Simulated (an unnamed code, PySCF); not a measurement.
Energy difference R1 + R2 → P1, each structure at its B3LYP-D3(BJ)/def2-TZVP stationary point, reached from a drawn start; harmonic modes at that level show minima.
P1, H3O2 (SMILES O.[OH]) (charge 0, multiplicity 2):
```xyz
5

O     -2.079     0.252    -0.144
H     -1.121     0.085     0.016
H      1.180    -0.757    -0.408
O      0.727    -0.176     0.212
H      1.293     0.595     0.323
```
R1: H2O (SMILES O), charge 0, multiplicity 1.
R2: OH (SMILES [OH]), charge 0, multiplicity 2.

P less R. No zero-point or thermal terms; singlets are restricted closed shells; open shells are unrestricted; no spin–orbit coupling. One arrangement of each flexible species, with no search for the lowest. No counterpoise correction.

Frozen-core correlation throughout.

The values were computed with the unnamed code with Gaussian orbitals; PySCF for M06-2X and the D3/D4 terms. No computed number here is a measurement.

```csv
level,reaction energy (kcal/mol)
PBE-D4/def2-TZVPPD,-6.25
revPBE-D3(BJ)/def2-TZVPPD,-5.12
PBE0-D4/def2-TZVPPD,-6.12
BHLYP/def2-TZVPPD,-5.86
M06-2X/def2-TZVPPD,-5.91
CAM-B3LYP/def2-TZVPPD,-6.23
wB97X-V/def2-TZVPPD,-5.83
B2PLYP/def2-TZVPPD,-5.60
SCS-MP2/aug-cc-pVTZ,___
```

### Question
Complete the blanks.

### Answer

- SCS-MP2/aug-cc-pVTZ, reaction energy (kcal/mol): -5.42
